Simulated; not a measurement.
Pd26+, configuration [Ar] 3d1 4s1 (not the ground configuration).

Calculated with a radial shooting solver on a logarithmic mesh with Libxc functionals: Dirac Kohn-Sham, revPBE, spin-unpolarised, spherical densities, point nucleus; open shells fill j = l - 1/2 first.

Energy parts (Ry):
part                        energy
total                  -9184.56192
kinetic                 9638.83079
electron-nucleus      -20460.18605
Hartree                 1845.29556
exchange-correlation    -208.50222

Orbitals (lengths in bohr, moments of r in powers of bohr):
orbital  occ.  eigenvalue (Ry)      <r>     <r^2>  small-component weight
1s1/2       2        -1863.043  0.03185  0.001371                2.83e-02
2s1/2       2        -345.7858   0.1369   0.02211                6.00e-03
2p1/2       2        -327.6036   0.1162   0.01654                5.98e-03
2p3/2       4        -315.7526   0.1210   0.01782                5.76e-03
3s1/2       2        -119.6486   0.3470    0.1371                2.04e-03
3p1/2       2        -112.9243   0.3337    0.1286                1.99e-03
3p3/2       4        -110.3038   0.3417    0.1347                1.94e-03
3d3/2       1        -99.76661   0.3026    0.1064                1.83e-03
3d5/2       0        -99.18058   0.3051    0.1080                1.81e-03
4s1/2       1        -58.68215   0.6825    0.5231                9.19e-04
4p1/2       0        -55.92085   0.6804    0.5236                8.94e-04
4p3/2       0        -55.03316   0.6918    0.5410                8.77e-04
5s1/2       0        -34.98201    1.130     1.428                5.31e-04

The highest occupied level is 4s1/2 at -798.41 eV. The configuration is held as typed, so some empty levels lie below it. Summed over all electrons, <r^2> = 1.851 bohr^2, which gives a Langevin (diamagnetic) susceptibility term of -1.47 x 10^-6 cm^3/mol.

Timing: the calculation behind this needed 0.09 s (wall time) on one thread (processor not recorded).
